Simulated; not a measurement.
Ac, configuration [Rn] 6d1 7s1 7p1 (not the ground configuration). Method: scalar-relativistic Kohn-Sham, PBE, spin-polarised, spherical densities, finite nucleus; open shells are filled with parallel spins first (spin-orbit coupling, left out, can overturn this in heavy ions); Fermi nuclear charge, rms radius 5.6697 fm; computed with a radial shooting solver on a logarithmic mesh with Libxc functionals.

Radial electron density D(r) = 4 pi r^2 rho(r):

```
   r/bohr * D(r) (the largest magnitude, 172, reaches the edge; | marks zero)
 0.002955 |                     *
 0.003468 |                        *
 0.004102 |                            *
 0.004853 |                                *
 0.005695 |                                   *
 0.006736 |                                      *
 0.007969 |                                       *
 0.009352 |                                        *
  0.01106 |                                       *
  0.01309 |                                     *
  0.01536 |                                    *
  0.01817 |                                   *
  0.02149 |                                    *
  0.02522 |                                       *
  0.02983 |                                             *
  0.03529 |                                                   *
  0.04141 |                                                      *
  0.04899 |                                                      *
  0.05795 |                                                 *
    0.068 |                                             *
  0.08044 |                                           *
  0.09516 |                                              *
   0.1117 |                                                   *
   0.1321 |                                                   *
   0.1563 |                                            *
   0.1834 |                                   *
   0.2169 |                               *
   0.2566 |                                 *
   0.3011 |                                    *
   0.3562 |                                 *
   0.4214 |                        *
   0.4945 |                *
    0.585 |            *
    0.692 |          *
    0.812 |         *
   0.9606 |      *
    1.136 |    *
    1.333 |  *
    1.577 |  *
    1.866 | *
     2.19 |*
     2.59 |*
    3.064 *
    3.596 *
    4.254 *
    5.032 *
    5.905 *
    6.985 *
    8.263 *
    9.697 *
    11.47 *
    13.57 *
    15.92 *
```

D(r) has 4 maxima, at r = 0.00913, 0.0445, 0.124, 0.308 bohr, and minima at 0.0182, 0.0785, 0.220 bohr, inside which lie 1.85, 10.89, 30.13 electrons.

Timing: the calculation behind this took 0.36 s on one thread (processor not recorded).
